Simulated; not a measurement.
Reactions of CH₄GeOS (`C[O][Ge][SH]`).

Calculated with an electronic-structure code (gas phase, PBE0-D4/def2-TZVP geometries, no zero-point term in ΔE). CCSD(T)/CBS is the MP2 limit (def2-TZVPP, def2-QZVPP) plus CCSD(T) − MP2 in def2-TZVPP, frozen cores. Elements past krypton have def2 core potentials. For Ge, Se, Sn, Ti outer-core shells are correlated without core-valence functions, which leaves a few kJ/mol of doubt a bond. Scalar relativity is left out up to krypton. Each species was taken in one conformer, which may not be the lowest.

```
                                                                             reaction  CCSD/CBS(def2) (kcal/mol)
`C[O][Ge][SH]` + `[F][Ti]([F])([F])[SeH]` → `[F][Ge][SH]` + `C[O][Ti]([F])([F])[SeH]`                       -5.1
                    `C[O][Ge][SH]` + `C[O][Sn][OH]` → `C[O][Sn][O]C` + `[OH][Ge][SH]`                        0.5
                           `C[O][Ge][SH]` + `CC(O)(F)F` → `C[O][Ge][F]` + `CC(O)(F)S`                       -1.9
                            `C[O][Ge][SH]` + `CO[Si]Cl` → `[SH][Ge][Cl]` + `CO[Si]OC`                       -7.3
              `C[O][Ge][SH]` + `[CH3][AlH][OH]` → `[SH][GeH]` + `C[O][Al]([CH3])[OH]`                      -12.8
                      `C[O][Ge][SH]` + `NC(F)[SeH]` → `[NH2][Ge][SH]` + `COC(F)[SeH]`                        1.2
                               `C[O][Ge][SH]` + `CNC=O` → `CN(C)C=O` + `[OH][Ge][SH]`                      -10.2
               `C[O][Ge][SH]` + `O[SiH2]S[SiH3]` → `[OH][Ge][SH]` + `CO[SiH2]S[SiH3]`                       -1.7
               `C[O][Ge][SH]` + `CO[Si](F)(Cl)SC` → `C[O][Ge][S]C` + `CO[Si](F)(S)Cl`                       -0.5
```

(1) Give the CCSD(T)/CBS values in the same order. (Estimate.)

Largest T1 diagnostic: 0.023, for `[F][Ti]([F])([F])[SeH]`.

## Answers

(1) The calculation gave: -5.1, 0.8, -2.1, -6.6, -11.6, 1.7, -10.3, -1.4, -0.7 kcal/mol.

Wall-clock times of runs on species here (4 to 13 atoms): PBE0-D4/def2-TZVPP single point (26 runs), 0.95 to 6 s each on 2 to 4 threads, plus one NVIDIA H100 GPU for 3 of the runs; PBE0-D4/def2-TZVP vibrational analysis (20 runs), 18 s to 3.7 min each on 2 to 4 threads. They ran on various AMD EPYC, Arm Neoverse and Intel Xeon processors (where recorded). Some hosts and some GPUs were shared with other jobs. The program was a development build.
